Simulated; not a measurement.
Reactions of `[SiH3]O[SiH]([SiH3])Cl`.

Computed with an electronic-structure code on PBE0-D4/def2-TZVP structures; ΔE is electronic, products minus reactants. CCSD(T)/CBS is the MP2 limit (def2-TZVPP, def2-QZVPP) plus CCSD(T) − MP2 in def2-TZVPP, frozen cores. This one scheme is used for every species. DFT in def2-TZVPP. One conformer a species, not always the lowest.

| reaction | PBE-D4 (eV) | ωB97M-V (eV) | CCSD(T)/CBS(def2) (eV) |
| --- | --- | --- | --- |
| `[SiH3]O[SiH]([SiH3])Cl` + CH₃OH → `CO[SiH](Cl)O[SiH3]` + SiH₄ | -1.06 | -1.36 | -1.31 |
| `[SiH3]O[SiH]([SiH3])Cl` + H–F → `F[SiH](Cl)O[SiH3]` + SiH₄ | -1.44 | -1.75 | -1.66 |
| `[SiH3]O[SiH]([SiH3])Cl` + `COc1ccc(C(=O)O)cc1` → `O[SiH]([SiH3])O[SiH3]` + `COc1ccc(C(=O)Cl)cc1` | 0.42 | 0.52 | 0.46 |
| `[SiH3]O[SiH]([SiH3])Cl` + `OB(O)O` → `OB(O)O[SiH3]` + `O[SiH]([SiH3])Cl` | 0.15 | 0.14 | 0.15 |
| `[SiH3]O[SiH]([SiH3])Cl` + `FC1O[SiH2]1` → `F[C@H]1O[Si@H]1[SiH3]` + `O[SiH]([SiH3])Cl` | 0.72 | 1.03 | 1.01 |
| `[SiH3]O[SiH]([SiH3])Cl` → `O[SiH2][SiH2][SiH2]Cl` | 0.95 | 1.25 | 1.22 |
| `[SiH3]O[SiH]([SiH3])Cl` + `OCS` → `[SiH3]OCS` + `O[SiH]([SiH3])Cl` | 0.12 | 0.15 | 0.16 |
| `[SiH3]O[SiH]([SiH3])Cl` + H–F → `F[SiH]([SiH3])Cl` + silanol | -0.21 | -0.22 | -0.15 |
| `[SiH3]O[SiH]([SiH3])Cl` + NH₃ → `N[SiH](Cl)O[SiH3]` + SiH₄ | -0.60 | -0.86 | -0.80 |
| `[SiH3]O[SiH]([SiH3])Cl` + NH₃ → `N[SiH]([SiH3])Cl` + silanol | 0.51 | 0.56 | 0.60 |

Largest T1 diagnostic: 0.016, for `F[C@H]1O[Si@H]1[SiH3]`.

Wall times of runs on species here: PBE0-D4/def2-TZVP vibrational analysis (16 runs), 1.2 s to 3.6 min each. They ran on 2 to 4 threads of various AMD EPYC, Arm Neoverse and Intel Xeon processors (where recorded), plus one NVIDIA H100 GPU for 2 of the runs. Some shared hosts and GPUs; development build.
